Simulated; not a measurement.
Starting geometry of a relaxation: F5OSi2 (intended: SMILES F[Si](F)O[Si](F)(F)F), all coordinates scaled by 1.25.

```xyz
8

F      2.8026    -1.3684     0.7597
Si     2.1706    -0.3668    -0.8448
F      2.8767     1.4615    -0.4838
O      0.1596    -0.3268    -0.8245
Si    -1.5473     0.0603     0.1219
F     -1.3568     1.3367     1.6035
F     -2.2948    -1.6058     0.8510
F     -2.8108     0.8091    -1.1830
```
Charge 0, spin multiplicity 2.

Method: PBE0/def2-TZVP, unrestricted.

After 24 energy evaluations the energy has fallen by 261.5 kcal/mol and the intended bonds are there. The end point (C1): very flat minimum (lowest mode 4 cm⁻¹; its symmetry is not resolved).

Final geometry:
```xyz
8

F      2.5519    -1.2269     0.3103
Si     1.6833    -0.3078    -0.6411
F      2.4323     1.0805    -0.7743
O      0.2595    -0.0467     0.0889
Si    -1.3270     0.0902     0.2191
F     -1.6803     1.0943     1.3656
F     -1.9702    -1.2984     0.5518
F     -1.9497     0.6147    -1.1204
```

At the end point <S²> = 0.75. Bonds are judged by distance (1.2 times the sum of covalent radii, 1.32 for bridging hydrogen, 1.5 where pieces are held stiffly; atoms across a flat four-ring of two O, N, S or halogen bridges, and doubly bridged s-block atoms, are not joined).
